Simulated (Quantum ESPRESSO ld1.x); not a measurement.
Values are calculated unless marked as measured or tabulated.
Task: The mean radii <r> (bohr) of the occupied orbitals of an atom or ion are listed with their occupations. Code: ld1.x of Quantum ESPRESSO 7.5. Model: scalar-relativistic Kohn-Sham, LDA (Slater exchange, VWN5 correlation), spin-polarised, spherical densities, point nucleus.

orbital  occ.      <r>
1s up       1  0.01387
1s down     1  0.01387
2s up       1  0.05824
2s down     1  0.05824
2p up       3  0.05414
2p down     3  0.05414
3s up       1   0.1503
3s down     1   0.1503
3p up       3   0.1543
3p down     3   0.1543
3d up       5   0.1402
3d down     5   0.1402
4s up       1   0.3256
4s down     1   0.3256
4p up       3   0.3502
4p down     3   0.3501
4d up       5   0.3633
4d down     5   0.3631
4f up       7   0.3597
4f down     7   0.3593
5s up       1   0.6686
5s down     1   0.6676
5p up       3   0.7417
5p down     3   0.7411
5d up       5   0.8364
5d down     2   0.8369

Name the element and its charge. Open shells, if any, are filled with parallel spins first.

Result: Z = 91, protactinium, charge +16: Pa16+ in [Xe] 4f14 5d7. The 1s radius gives Z: for a bare nucleus <r> = (2 gamma + 1)/(2Z) with gamma = sqrt(1 - (Z/c)^2), 0.01371 bohr for Z = 91, and screening makes it slightly larger (0.01387 here). The occupations add up to 75, and the charge is Z minus that.

The calculation behind this needed 0.81 s of wall time on one thread (processor not recorded).
